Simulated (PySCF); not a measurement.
Species: C7H12N (doublet state).
Z-matrix (Å and degrees, GFN2-xTB geometry), rows numbered from 1:
```
C 
C   1  1.2893
C   2  1.5233  1  126.24
C   3  1.5332  2  111.36  1  -126.58
C   4  1.5012  3  112.83  2   -61.77
C   5  1.3238  4  122.54  3   106.51
C   5  1.5069  4  115.78  3   -74.16
N   7  1.4594  5  109.99  4   -52.82
H   1  1.0655  2  138.57  3     0.02
H   2  1.0851  1  120.99  3  -179.87
H   3  1.0921  2  108.24  1   112.65
H   3  1.0910  2  109.51  1    -5.24
H   4  1.0915  3  109.05  2    60.44
H   4  1.0924  3  107.88  2   178.76
H   6  1.0778  5  122.02  4   179.76
H   6  1.0771  5  121.77  4    -0.95
H   7  1.0958  5  109.60  4    64.68
H   7  1.1025  5  109.14  4  -177.73
H   8  1.0152  7  109.79  5   -61.94
H   8  1.0141  7  110.21  5   179.56
```

The hyperfine couplings belong to this conformer and change with its torsions.

As a line formula: `C(/C=[C]\[H])CC(CN)=C` [radical].

Theory: UKS B3LYP, pcH-1 on C H N, non-relativistic, mean-field spin-orbit, GIAO (PySCF 2.14.0). One conformer (not necessarily the lowest) at the GFN2-xTB geometry, without solvent, vibrations or thermal averaging. A GFN2-xTB geometry isn't a minimum of the functional, and hyperfine couplings can be far from their values at a DFT geometry. The SCF solution wasn't tested for stability.

Question: Break the g tensor into its mass correction, gauge correction and orbital-Zeeman/spin–orbit terms.

Answer: 
| Δg (ppm) | 1 | 2 | 3 |
| --- | --- | --- | --- |
| relativistic mass correction | -148 | -148 | -148 |
| gauge correction | 32 | 6 | -46 |
| orbital Zeeman/spin–orbit | -499 | 17 | 578 |
| total | -615 | -125 | 385 |

So g = 2.00170, 2.00219, 2.00270 and g_iso = 2.00220; the tensor is rhombic: the two nearest values differ by 49 % of g3 − g1. Axes: g1 points within 12° of the C1–H9 bond and g2 points within 7° of the C2–C3 bond.

Question: What are the electron Larmor frequencies g μB B/h along the three axes at 340 mT?

Answer: 9.5256, 9.5279, 9.5303 GHz for g1, g2 and g3, a range of 4.8 MHz.

Question: What effective moment and Curie constant follow for a powder?

Answer: With the mean of g² = 4.0088 and S(S+1) = 0.75: μ_eff = √(⟨g²⟩S(S+1)) = 1.734 μB and χT = 0.12505·⟨g²⟩·S(S+1) = 0.376 cm³ K/mol (cgs; spin-Hamiltonian part alone).

Question: In a frozen sample, at which fields do the three g values resonate at 9.5, 34, 94 and 263 GHz (hyperfine left aside), and which band first spreads them over more than twice a line width of 0.3 mT?

Answer: 
```json
{"band": "X", "GHz": "9.5", "B(g3) mT": "338.92", "B(g2) mT": "339.00", "B(g1) mT": "339.09", "spread mT": "0.17"}
{"band": "Q", "GHz": "34.0", "B(g3) mT": "1212.97", "B(g2) mT": "1213.28", "B(g1) mT": "1213.58", "spread mT": "0.61"}
{"band": "W", "GHz": "94.0", "B(g3) mT": "3353.51", "B(g2) mT": "3354.36", "B(g1) mT": "3355.18", "spread mT": "1.67"}
{"band": "J", "GHz": "263.0", "B(g3) mT": "9382.69", "B(g2) mT": "9385.08", "B(g1) mT": "9387.38", "spread mT": "4.68"}
```

The spread grows in proportion to the frequency. Q band is the first where it exceeds 0.6 mT.

The largest Mulliken spin populations are on C1 (+1.04), C2 (-0.17) and C3 (+0.08). C1 is the only atom above +0.15.

The HOMO–LUMO gaps are 6.02 eV among the α and 4.82 eV among the β orbitals.

Hardware: an Arm Neoverse V1 with one thread, shared host with 64 logical CPUs at a one-minute load of 26. Cost: 1.7 min (with the writing of density and orbital grids), 1.1 GiB resident at most.
